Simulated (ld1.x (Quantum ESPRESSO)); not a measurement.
Building the RRKJ potential for potassium (K) (PBE, scalar-relativistic).

potassium (K), norm-conserving RRKJ (Kleinman–Bylander form), made with ld1.x (Quantum ESPRESSO) 7.5 (PBE, scalar-relativistic). Core [Ne], reference 3s2 3p6 4s1 4p0. Waves: 3p (bound): rc 1.78 bohr; 3d channel at 0.25 Ry: rc 1.30 bohr; 3s (bound): rc 1.10 bohr. Local part: the s channel. Core correction: Bessel-smoothed model core inside 1.10 bohr. rho0 = 0.01.

Occupied shells without a wave of their own: 4s. They enter only through the test configuration that unscreens the potential, and ld1.x also counts them in the model core charge.

All-electron outer shells of the reference configuration (PBE, scalar-relativistic, ld1.x):

| shell | level (eV) | outermost node (bohr) | outermost maximum (bohr) |
| --- | --- | --- | --- |
| 2s | -353.41 | 0.11 | 0.32 |
| 2p | -280.12 | – | 0.26 |
| 3s | -35.34 | 0.48 | 1.08 |
| 3p | -18.81 | 0.45 | 1.15 |
| 4s | -2.32 | 1.59 | 4.18 |
| 4p | -0.80 | 1.88 | 5.71 |

Q: Estimate the cutoffs (Ry, on a coarse ladder) from which the occupation-weighted sum of valence levels, in a spherical-Bessel basis at the reference potential, stays within 10 and 1 mRy of its value at 400 Ry.

A: 80 Ry and 110 Ry.

Q: What does a ghost test show?

A: No extra level below or beside the all-electron valence levels (p, d, s, f tested).

Q: Which valence shell sets the plane-wave cutoff?

A: 3s: its level needs 100 Ry to come within 1 mRy, against 40 Ry for 4s.

Q: Tests: 3s2 3p6 4s0 4p0; 3s2 3p6 4s0.5 4p0; 3s2 3p6 4s0 4p1; 3s1 3p6 4s1 4p0; 3s2 3p5 4s1 4p0. Which has the largest error in its energy relative to the reference configuration, and how large is it?

A: 3s2 3p6 4s0 4p0, with -187 meV (all-electron minus pseudo) on +4.31 eV.

ld1.x takes every shell without a wave as core, so the model core holds the 4s electrons as well and exchange and correlation see them twice. This cancels in the reference configuration, but the file is broken for other ones, and its errors say nothing about a proper core correction.

The calculation behind this took 1.8 s on one thread (processor not recorded).
